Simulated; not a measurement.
Ligand exchange: CBrClF2 + SiHBr3 → CHClF2 + SiBr4

Species: CBrClF2 `FC(F)(Cl)Br`, singlet; SiHBr3 `Br[SiH](Br)Br`, singlet; CHClF2 (difluorochloromethane) `FC(F)Cl`, singlet; SiBr4 (tetrabromosilane) `Br[Si](Br)(Br)Br`, singlet. The partners trade Br for H: C–Br and Si–H bonds give way to C–H and Si–Br.

Shapes, held fixed at every level: PBE0-D4/def2-TZVP. Programs: an electronic-structure code. The zero-point and thermal change to 298 K, harmonic and unscaled (PBE0-D4/def2-TZVP), is +10.6 kJ/mol.

**The experiment to reproduce.** Tabulated heats of formation (Active Thermochemical Tables, NIST-JANAF tables): CBrClF2 -442.2 (ATcT); SiHBr3 -201.7 (JANAF); CHClF2 -482.8 (ATcT); SiBr4 -415.5 (JANAF) kJ/mol, which give ΔH(298 K) = -254.4 kJ/mol.

```csv
level,kind,ΔH (kJ/mol),computed − measured
HF/def2-SVP,Hartree–Fock,-162.9,+91.5
PBE-D4/def2-TZVPP,GGA,-143.4,+110.9
r2SCAN-D4/def2-TZVPP,meta-GGA,-146.6,+107.8
B2PLYP/def2-TZVPP,double hybrid,-149.2,+105.1
CCSD/def2-SVP,coupled cluster or CI,-148.3,+106.1
CCSD/def2-TZVPP,coupled cluster or CI,-152.4,+102.0
CCSD(T)/def2-TZVPP,coupled cluster or CI,-150.1,+104.3
```

Nearest: HF/def2-SVP (+91.5); farthest: PBE-D4/def2-TZVPP (+110.9). 0 of 7 levels lie within 10 kJ/mol. The heats of SiBr4 come from older tables and can be uncertain by 10 kJ/mol or more. The tabulated value of SiHBr3 is in doubt (older tables, estimates, or at odds with other calculations) and kept here. Relativity is left out for Br. Outer-core shells of Br are correlated, in sets that cover them unevenly.

Time and hardware: 24 timed runs behind this (inputs of 5 atoms) needed 0.95 to 90 s of wall time each (median 6.3 s), on 2 to 4 threads of AMD EPYC 7R13 or Intel Xeon Platinum 8488C (where recorded), plus one NVIDIA H100 GPU for 3 of the runs. Some hosts and some GPUs were shared, and the program was a development build.
